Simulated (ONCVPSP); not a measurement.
**Hardness and transferability of assorted potentials**

Generated with ld1.x 7.5 (TM, RRKJ, ultrasoft, PAW), atompaw 4.2 or ONCVPSP 4.0.1. The cutoff is in Ry: for ld1.x and atompaw files where the sum of valence levels is converged to 10 mRy in a Bessel basis, for ONCV files where the hardest occupied wave has 1 mHa per electron of residual kinetic energy. The error is the largest all-electron minus pseudo excitation energy over each file’s own four to seven test configurations (ionisations up to +4, promotions, holes and added fractions of an electron), all of which were solved. The labels leave out finer settings (local radius, basis sizes, second energies), which also bear on the numbers. Spin-polarised tests are not counted. The rows are a selection from randomly drawn settings: files with unsolved tests, undetermined cutoffs or missed reference levels are left out.

A true bound ghost makes a file unfit for plane-wave use even where its test errors are small: the radial tests pick states by their node count and pass the ghost by.

| element | potential | cutoff (Ry) | largest error (meV) | bound ghosts |
| --- | --- | --- | --- | --- |
| C | ONCV, PW91, scalar-relativistic, rc 1.05/1.60 (sp), local smoothed, core correction yes, reference 2s2 2p2, qcut 7.4/4.9, projectors 2/2 | 44 | +648 | none |
| Cl | ONCV, PBE, fully relativistic, rc 1.20/1.20 (sp), local p, core correction no, reference 3s2 3p5, qcut 6.2/5.5, projectors 1/0 | 32 | +66 | none |
| Ti | ONCV, PBEsol, scalar-relativistic, rc 1.75/1.80/1.75 (spd), local smoothed, core correction yes, reference 3s2 3p6 3d2 4s1 4p1, qcut 8.6/8.8/7.3, projectors 2/2/1 | 53 | +4.6 | none |
| Co | ONCV, PBEsol, scalar-relativistic, rc 1.15/0.75/1.45 (spd), local smoothed, core correction yes, reference 3s2 3p6 3d7 4s2, qcut 11.3/9.1/12.8, projectors 2/1/2 | 245 | -74 | none |
| Ir | ONCV, PBE, scalar-relativistic, rc 1.80/1.25/1.70 (spd), local smoothed, core correction yes, reference 5s2 5p6 5d8 6s1, qcut 8.4/6.7/5.1, projectors 2/2/2 | 114 | -114 | none |
| Bi | ONCV, PBEsol, scalar-relativistic, rc 2.05/2.50/1.90 (spd), local smoothed, core correction no, reference 5d10 6s2 6p2.5, qcut 2.6/2.9/8.8, projectors 3/2/2 | 57 | +29 | none |
| Bi | ONCV, PBE, scalar-relativistic, rc 1.90/2.55/1.30 (spd), local d, core correction yes, reference 5d10 6s1 6p4, qcut 3/3.3/8.8, projectors 1/2/0 | 67 | -15 | s |
| Fr | ONCV, PBEsol, scalar-relativistic, rc 3.20/3.00/2.60 (spd), local smoothed, core correction yes, reference 6s2 6p6 7s1, qcut 5/4/3.3, projectors 2/2/2 | 13 | -160 | none |

(1) Fill in the row for Ne: ONCV, PBE, non-relativistic, rc 0.60/1.25/0.95 (spd), local smoothed, core correction yes, reference 2s2 2p4.5, qcut 12.2/9.9/7.6, projectors 1/3/3.

## Answers

(1) cutoff 147 Ry, largest error +93 meV, bound ghosts: d.

Timing: 9 timed runs behind this took 1.7 to 8.2 s of wall time each (median 5.4 s), on one thread (processor not recorded).
